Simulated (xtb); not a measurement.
Someone meant to run GFN2-xTB run with xtb on O$_{2}$Ti, charge +1, doublet, at a GFN2-xTB geometry (such geometries of metal compounds can be far from the true shape) (the multiplicity is a formal guess), atoms displaced at random by about 0.06 Å a coordinate.

Input for xtb:
```
$ xtb mol.xyz --gfn 2 --chrg 1 --uhf 1 --ohess --alpb acetoe --json

# file mol.xyz
3

Ti     0.22044060     0.10026060     0.34565364
O      0.52619662    -0.04996230    -1.30381914
O     -1.36907150    -0.19001826     0.24006988
```

Output, abridged:

```
   ID    Z sym.   atoms
    1   22 Ti     1
    2    8 O      2, 3

           -------------------------------------------------
          |                Calculation Setup                |
           -------------------------------------------------

########################################################################
[ERROR] Program stopped due to fatal error
-2- Could not setup defaults
-1- solv_model_loadInternalParam: solvent: 'acetoe' is not parametrized
########################################################################
```

**Question.** Why isn't this the intended calculation, and what should change?

**Answer.** The solvent name is misspelt. The program stops before any SCF cycle: `-1- solv_model_loadInternalParam: solvent: 'acetoe' is not parametrized`. Mend: a solvent from the ALPB list, or none as in the mended run.
```diff
-$ xtb mol.xyz --gfn 2 --chrg 1 --uhf 1 --ohess --alpb acetoe --json
+$ xtb mol.xyz --gfn 2 --chrg 1 --uhf 1 --ohess --json
```
The mended run converges to -9.07239 Eh.
